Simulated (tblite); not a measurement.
Compound: C₆H₈F₄.
Z-matrix (Å and degrees, GFN2-xTB geometry), rows numbered from 1:
```
F 
C   1  1.3711
C   2  1.4948  1  112.18
C   3  1.3218  2  124.71  1     1.37
C   4  1.4952  3  124.13  2   179.55
C   5  1.5331  4  110.78  3   116.86
C   6  1.5137  5  110.77  4  -179.69
F   7  1.3423  6  112.48  5    60.19
F   7  1.3429  6  112.16  5  -179.95
F   7  1.3418  6  112.54  5   -59.98
H   2  1.0974  1  106.80  3   121.58
H   2  1.0973  1  106.77  3  -121.73
H   3  1.0813  2  113.75  1  -179.14
H   4  1.0811  3  119.86  2    -0.60
H   5  1.0914  4  110.04  3    -4.34
H   5  1.0932  4  109.30  3  -123.36
H   6  1.0913  5  110.67  4   -60.29
H   6  1.0912  5  110.95  4    60.67
```

Computed values, GFN2-xTB/tblite, gas phase, harmonic and unscaled. Errors from tens to a few hundred cm⁻¹ against measured bands are possible. One conformer, not necessarily the lowest.

Harmonic wavenumbers (cm⁻¹): 34.3, 42.1, 61.4, 90.9, 141.7, 156.7, 221.2, 302.1, 332.2, 357.9, 399.5, 476.3, 502.0, 584.2, 645.9, 718.7, 797.1, 829.6, 928.4, 959.9, 965.6, 1015.9, 1033.6, 1054.6, 1072.8, 1107.1, 1137.2, 1168.7, 1188.6, 1200.3, 1232.7, 1251.0, 1279.3, 1294.1, 1319.3, 1349.1, 1426.6, 1445.2, 1469.3, 1739.5, 2905.8, 2923.5, 2970.8, 2995.3, 3003.9, 3006.5, 3067.8, 3083.7.

A = 3639, B = 413.6, C = 406.4 MHz; mass 156.056 u (most abundant isotopes); point group C1, symmetry number 1.

Problem. What is the zero-point energy?

Solution. Half the sum of the wavenumbers: 28645 cm⁻¹ = 81.90 kcal/mol.

Problem. Entropy at 500 K, 1 bar (ideal gas, RRHO, classical rotation)?

Solution. Translation 43.64, rotation 32.18, vibration 55.62: S = 131.4 cal/(mol K).

Problem. And Cp and H(500 K) − H(0)?

Solution. Cp = 57.38 cal/(mol K), of which vibrations give 49.43 (their classical limit is 48 R = 95.4); H(500 K) − H(0) = 17.27 kcal/mol without the zero-point energy, 13.30 from vibrations.

Problem. How do the functions run with temperature in this model?

Solution. 
```json
{"T (K)": "100", "S (cal/(mol K))": "75.7", "Cp (cal/(mol K))": "20.7", "H − H(0) (kcal/mol)": "1.49", "G − H(0) (kcal/mol)": "-6.09", "ln q(vib)": "2.91"}
{"T (K)": "200", "S (cal/(mol K))": "92.9", "Cp (cal/(mol K))": "29.9", "H − H(0) (kcal/mol)": "4.02", "G − H(0) (kcal/mol)": "-14.56", "ln q(vib)": "6.15"}
{"T (K)": "300", "S (cal/(mol K))": "106.8", "Cp (cal/(mol K))": "39.6", "H − H(0) (kcal/mol)": "7.49", "G − H(0) (kcal/mol)": "-24.56", "ln q(vib)": "9.09"}
{"T (K)": "800", "S (cal/(mol K))": "162.4", "Cp (cal/(mol K))": "73.9", "H − H(0) (kcal/mol)": "37.21", "G − H(0) (kcal/mol)": "-92.69", "ln q(vib)": "22.27"}
{"T (K)": "1000", "S (cal/(mol K))": "179.6", "Cp (cal/(mol K))": "80.7", "H − H(0) (kcal/mol)": "52.70", "G − H(0) (kcal/mol)": "-126.93", "ln q(vib)": "26.94"}
```

q(vib) and H(0) count from the zero-point level.

Problem. What must be added to the electronic energy to get the Gibbs energy at 500 K and 1 bar?

Solution. ZPE + [H(500 K) − H(0)] − T·S = 81.90 + 17.27 − 65.72 = 33.45 kcal/mol.

Hindered rotation and anharmonicity are outside this model. Other conformers, if any are populated, would add a mixing term that is left out. The structure is chiral; the term R ln 2 for an equal mix with its mirror image is left out.

The GFN2-xTB harmonic vibrations run behind this (18 atoms in its input) took 0.97 s (wall time) on one thread of Arm Neoverse N1. The host was shared with other jobs.
